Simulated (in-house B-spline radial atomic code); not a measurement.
# Pu²⁺: [Xe] 4f14 5d9 5f6 6s2 6p6 6g1 (an excited or competing configuration)

All numbers are computed (Dirac-Hartree-Fock, average of configuration; Fermi nucleus of rms radius 5.8948 fm) with a B-spline radial code for spherical atoms, not measured.

Z_r = [3n² - l(l+1)]/(2<r>); Z_e = n√(-2ε); the last column is Slater's effective charge. Values are occupation-weighted means over j. An effective charge above Z reflects the relativistic contraction of the inner shells.

```json
{"shell": "1s", "electrons": "2", "ε (eV)": "-122720", "<r> (bohr)": "0.01323", "Z_r": "113.41", "Z_e": "94.97", "Slater": "93.70"}
{"shell": "2s", "electrons": "2", "ε (eV)": "-23325", "<r> (bohr)": "0.05468", "Z_r": "109.74", "Z_e": "82.81", "Slater": "89.85"}
{"shell": "2p", "electrons": "6", "ε (eV)": "-19641", "<r> (bohr)": "0.05117", "Z_r": "97.71", "Z_e": "75.99", "Slater": "89.85"}
{"shell": "3s", "electrons": "2", "ε (eV)": "-6037.2", "<r> (bohr)": "0.1424", "Z_r": "94.83", "Z_e": "63.19", "Slater": "82.75"}
{"shell": "3p", "electrons": "6", "ε (eV)": "-4989.4", "<r> (bohr)": "0.1462", "Z_r": "85.52", "Z_e": "57.45", "Slater": "82.75"}
{"shell": "3d", "electrons": "10", "ε (eV)": "-3937.9", "<r> (bohr)": "0.1348", "Z_r": "77.91", "Z_e": "51.04", "Slater": "72.85"}
{"shell": "4s", "electrons": "2", "ε (eV)": "-1625.2", "<r> (bohr)": "0.3089", "Z_r": "77.70", "Z_e": "43.72", "Slater": "66.25"}
{"shell": "4p", "electrons": "6", "ε (eV)": "-1272.9", "<r> (bohr)": "0.3307", "Z_r": "69.54", "Z_e": "38.69", "Slater": "66.25"}
{"shell": "4d", "electrons": "10", "ε (eV)": "-876.19", "<r> (bohr)": "0.3455", "Z_r": "60.78", "Z_e": "32.10", "Slater": "54.85"}
{"shell": "4f", "electrons": "14", "ε (eV)": "-482.39", "<r> (bohr)": "0.3401", "Z_r": "52.93", "Z_e": "23.82", "Slater": "43.45"}
{"shell": "5s", "electrons": "2", "ε (eV)": "-399.29", "<r> (bohr)": "0.6427", "Z_r": "58.35", "Z_e": "27.09", "Slater": "36.35"}
{"shell": "5p", "electrons": "6", "ε (eV)": "-284.36", "<r> (bohr)": "0.7168", "Z_r": "50.92", "Z_e": "22.86", "Slater": "36.35"}
{"shell": "5d", "electrons": "9", "ε (eV)": "-149.79", "<r> (bohr)": "0.8417", "Z_r": "40.99", "Z_e": "16.59", "Slater": "23.20"}
{"shell": "6s", "electrons": "2", "ε (eV)": "-84.195", "<r> (bohr)": "1.417", "Z_r": "38.11", "Z_e": "14.93", "Slater": "12.00"}
{"shell": "6p", "electrons": "6", "ε (eV)": "-52.759", "<r> (bohr)": "1.695", "Z_r": "31.27", "Z_e": "11.82", "Slater": "12.00"}
{"shell": "5f", "electrons": "6", "ε (eV)": "-33.406", "<r> (bohr)": "1.253", "Z_r": "25.13", "Z_e": "7.83", "Slater": "15.25"}
{"shell": "6g", "electrons": "1", "ε (eV)": "-3.4072", "<r> (bohr)": "14.62", "Z_r": "3.01", "Z_e": "3.00", "Slater": "-"}
```

The least bound orbital is 6g7/2 at -3.407 eV, and it is also the most diffuse (<r> = 14.62 bohr). The part-filled 5d shell lies below the filled 6p shell in orbital energy.

Spin-orbit splittings of the orbital energies (j = l + 1/2 above j = l - 1/2 when positive): 2p 4266 eV, 3p 998.4 eV, 3d 198.7 eV, 4p 266.4 eV, 4d 49 eV, 4f 12.84 eV, 5p 64.72 eV, 5d 9.915 eV, 6p 11.85 eV, 5f 1.138 eV, 6g -0.0004545 eV.

For the 1s electron the small component carries 13.4 % of the norm, the zero-frequency Breit interaction raises the level by 551 eV, self-energy by 382.3 eV, and vacuum polarisation lowers it by 98.31 eV.

The run behind this took 2.2 s of wall time on one thread (processor not recorded).
